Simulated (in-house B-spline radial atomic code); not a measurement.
# Ionising the radon ion Rn⁸⁺ with different functionals

Computed with a radial B-spline atomic code at the basis-set limit: four-component Dirac-Coulomb Hamiltonian, Fermi nucleus of rms radius 5.6915 fm, spin-restricted, spherical fractional occupations for the functionals, and exact exchange of hybrids averaged over the configuration. The ionisation energy is the difference of two self-consistent energies, [Xe] 4f14 5d10 → [Xe] 4f14 5d9, without Breit or QED terms; ε is the level of the shell that loses the electron (mean over j). The electron is taken from both j subshells in proportion to 2j + 1, so the result is a j average, not the step between ground levels.

```csv
method,rung,ΔSCF (eV),-ε(5d) (eV)
B3LYP,global hybrid,156.84,148.83
BHandHLYP,global hybrid,156.79,152.23
wB97X,range-separated hybrid,156.66,151.79
CAM-B3LYP,range-separated hybrid,156.76,150.79
```

Among the functionals, which spreads more, the ΔSCF values or the orbital energies?

The orbital energies: ΔSCF values span about 0.17 eV and the orbital energies 3.40 eV; here energy differences depend much less on the functional than eigenvalues do.

How do they compare with the NIST value?

NIST lists 154 eV ± 2.2 (tabulated theory, ground level to ground level). Errors run from +2.66 to +2.84 eV; all lie within about twice that uncertainty, so the table can't rank the methods.

Time and hardware: 4 timed runs behind this took 1.6 to 4.7 s of wall time each, on one thread (processor not recorded).
